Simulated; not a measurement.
The phosphorus ion P+, 14 electrons, occupied as [Ne] 3s2 3p1 4p1 (not the ground configuration). Method: non-relativistic Kohn-Sham, PBEsol, spin-polarised, spherical densities, point nucleus; open shells are filled with parallel spins first; computed with a radial shooting solver on a logarithmic mesh with Libxc functionals.

Local quantities along the radius. ELF = 1/(1 + alpha^2) is the electron localisation function; alpha = (tau - tau_W)/tau_unif compares the Pauli kinetic energy density with that of the uniform gas (summed over spins); -r V(r) is the screened charge that the Kohn-Sham potential of spin up presents (atomic units); r v_xc is r times the local exchange-correlation potential of spin up (hartree bohr).

r (bohr)	ELF	alpha	-r V(r)	r v_xc
0.006581	1.000	0.01025	14.75	-0.09776
0.008639	1.000	0.01114	14.66	-0.1207
0.01134	1.000	0.01243	14.55	-0.1494
0.01488	1.000	0.01437	14.40	-0.1846
0.01954	1.000	0.01739	14.21	-0.2269
0.02564	1.000	0.02236	13.96	-0.2763
0.03366	0.999	0.03115	13.64	-0.3313
0.04418	0.998	0.04817	13.24	-0.3888
0.05799	0.993	0.08518	12.75	-0.4431
0.07612	0.970	0.1770	12.16	-0.4859
0.09991	0.843	0.4322	11.45	-0.5086
0.1311	0.454	1.097	10.63	-0.5102
0.1721	0.218	1.893	9.688	-0.5108
0.2259	0.334	1.411	8.700	-0.5984
0.2942	0.667	0.7072	7.688	-0.7292
0.3862	0.841	0.4347	6.609	-0.8308
0.5069	0.862	0.3994	5.593	-0.8551
0.6653	0.714	0.6325	4.702	-0.7778
0.8733	0.193	2.042	3.930	-0.6375
1.146	0.123	2.672	3.349	-0.6108
1.505	0.700	0.6540	2.996	-0.7695
1.975	0.870	0.3863	2.622	-0.8021
2.592	0.386	1.262	2.200	-0.6511
3.402	0.021	6.893	1.769	-0.4105
4.466	0.181	2.127	1.834	-0.6409
5.862	0.478	1.046	1.811	-0.7410
7.694	0.296	1.540	1.493	-0.4786
10.1	0.048	4.444	1.383	-0.3820
13.26	0.001	27.10	1.196	-0.1963

On this mesh the ELF has minima near r = 0.17, 1.0, 3.4 bohr, which separate the shells, and maxima near 0.44 (0.87), 2.0 (0.87), 5.9 (0.48).

Self-consistent cycle (total energy in hartree, residual of the potential): 1: -339.357061, 2e+00; 2: -339.566903, 1e+00; 3: -339.675964, 1e-01; 4: -339.676842, 2e-02; 5: -339.676879, 7e-03; 6: -339.676884, 4e-04; 7: -339.676884, 6e-05; 8: -339.676884, 3e-05; 9: -339.676884, 2e-06; 10: -339.676884, 1e-06; 11: -339.676884, 1e-07; 12: -339.676884, 2e-08; 13: -339.676884, 3e-09.

The run behind this took 0.13 s (wall time) on one thread (processor not recorded).
